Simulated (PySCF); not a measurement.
An EPR job on `NC[C](CN)C(C)=O` [radical].

Computed with UKS B3LYP, pcH-1 on C H N O, non-relativistic, mean-field spin-orbit, GIAO (PySCF 2.14.0). Geometry: GFN2-xTB. The input is one job of a driver script: a line of settings, then coordinates in Å.

Command:
```bash
OMP_NUM_THREADS=1 python probes_run.py task.json out
```

Input:
```
{"job": {"kind": "epr", "basis": "pcH-1"}, "charge": 0, "multiplicity": 2}
C      0.302817     2.395567    -0.278762
C     -0.679388     1.240345    -0.234075
O     -1.894967     1.456501    -0.263849
C     -0.147729    -0.086737    -0.177212
C      1.310037    -0.327069     0.032110
N      1.642377    -1.725996     0.220114
C     -1.107458    -1.229425    -0.284521
N     -2.023260    -1.242733     0.854528
H     -0.255385     3.321360    -0.388456
H      0.985114     2.283574    -1.118161
H      0.891228     2.439152     0.635968
H      1.671419     0.317726     0.858416
H      1.841615     0.011801    -0.868727
H      1.263470    -2.075743     1.093443
H      2.647714    -1.849858     0.241191
H     -0.573153    -2.180070    -0.325646
H     -1.723196    -1.123116    -1.182441
H     -1.513903    -1.172094     1.729637
H     -2.647156    -0.443932     0.788866
```

Output:
```
UKS, coarse grid
  cycle   1  E = -381.66438714  |g| = 6.84e-01
  cycle   2  E = -380.37616877  |g| = 1.74e+00
  cycle   3  E = -381.78629537  |g| = 3.73e-01
  cycle   4  E = -381.85353506  |g| = 9.04e-02
  cycle   5  E = -381.85670101  |g| = 4.13e-02
  cycle   6  E = -381.85749696  |g| = 1.98e-02
  cycle   7  E = -381.85770924  |g| = 7.21e-03
  cycle   8  E = -381.85776008  |g| = 4.58e-03
  cycle   9  E = -381.85777747  |g| = 1.22e-03
  cycle  10  E = -381.85777943  |g| = 6.48e-04
UKS, final grid
  cycle   1  E = -381.85770495  |g| = 9.83e-04
  cycle   2  E = -381.85770384  |g| = 2.07e-03
  cycle   3  E = -381.85770541  |g| = 2.12e-04
  cycle   4  E = -381.85770544  |g| = 1.08e-04
  cycle   5  E = -381.85770546  |g| = 6.39e-05
  cycle   6  E = -381.85770546  |g| = 1.66e-05
E = -381.85770546 Eh   <S^2> = 0.7594 (exact 0.7500)
g shifts (ppm)      1          2          3
  rmc          -194       -194       -194
  gc             -6         36         46
  oz_so         240       1634       3961
  total          40       1476       3813
hyperfine (MHz)  atom isotope    a_iso     a_fc   dipolar eigenvalues
    0   13C      -2.01      -2.01     -0.80     -0.65      1.45
    1   13C     -31.37     -31.37     -4.30     -0.15      4.45
    2   17O     -17.09     -17.09    -78.68     39.16     39.52
    3   13C      63.62      63.62    -59.75    -59.21    118.96
    4   13C     -26.28     -26.28     -2.34      0.21      2.13
    5   14N       1.90       1.90     -0.35     -0.16      0.50
    6   13C     -24.57     -24.57     -1.30      0.04      1.26
    7   14N      -0.22      -0.22     -6.03     -5.61     11.64
    8    1H      -0.64      -0.64     -2.03     -1.14      3.18
    9    1H       1.80       1.80     -2.80     -1.97      4.77
   10    1H       0.10       0.10     -2.51     -1.73      4.24
   11    1H      72.19      72.19     -4.18     -3.42      7.60
   12    1H     111.17     111.17     -4.94     -1.99      6.93
   13    1H       1.40       1.40     -2.38     -2.24      4.62
   14    1H      -1.94      -1.94     -1.55     -1.27      2.81
   15    1H       2.04       2.04     -4.20     -2.40      6.60
   16    1H      41.73      41.73     -3.88     -2.76      6.64
   17    1H      -6.30      -6.30     -9.06     -0.98     10.04
   18    1H      -6.31      -6.31     -9.27      2.38      6.90
```

rmc, gc and oz_so are the mass-correction, gauge-correction and orbital-Zeeman/spin–orbit parts of the g shift along its three principal axes; a_iso is the isotropic hyperfine coupling and a_fc its Fermi-contact part. Atoms in this output count from 0.

**Question.** Get g_iso from the total shifts.

**Answer.** Their mean is 1776 ppm; added to g_e = 2.002319 it gives 2.00410.

In short: ⟨S²⟩ 0.759; g_iso 2.0041.

Isolated species at its GFN2-xTB geometry (one conformer only). The geometry optimisation had not met its thresholds, so the values belong to a structure short of the stationary point.

Time: 47 s wall (with the writing of density and orbital grids); peak memory 0.97 GiB. Hardware: AMD EPYC 9R45, one thread, no GPU, shared host.
Labels such as C1 count atoms from 1, the log's own numbers from 0.
